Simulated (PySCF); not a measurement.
Species: Cu(THT)H, C4H9CuS (singlet state).
Bonds: Cu1–S2, S2–C3, S2–C6, C3–C4, C4–C5, C5–C6. Hydrogens: H15 on Cu1; H7, H8 on C3; H9, H10 on C4; H11, H12 on C5; H13, H14 on C6.

Level of theory: PBE0-D3(BJ)/def2-SVP geometry optimisation, gas phase (PySCF 2.14.0).

How far are the bound atoms from Cu1?

2 atoms: H15 1.509 Å, S2 2.261 Å. The nearest atom not counted as bound is H8, at 2.84 Å.

What is the shape at Cu1?

Almost linear: angle 177.1°.

What are the other bond lengths?

S2–C3 1.847 Å; S2–C6 1.837 Å; C3–C4, C5–C6 1.522 Å; C3–H7 and 3 like bonds 1.099 Å; C4–C5 1.524 Å; C4–H9 and 3 like bonds 1.102 Å.

Give some angles away from the centre.

Cu1–S2–C3 99.3°, C3–S2–C6 93.7°, S2–C3–C4 106.4°, C3–C4–C5 107.5°, C4–C5–C6 106.0°.

What are the rotational constants (commonest isotopes, rigid rotor)?

A = 3574, B = 1251, C = 1216 MHz: a near-prolate asymmetric top.

Point group: C1 (no symmetry element, even within 0.4 Å). Charge 0, singlet. No frequency check.

Hardware: one thread of an Arm Neoverse V1 (shared host). Cost: 2.1 min wall, 0.60 GiB resident at most. These figures are those of the optimisation.
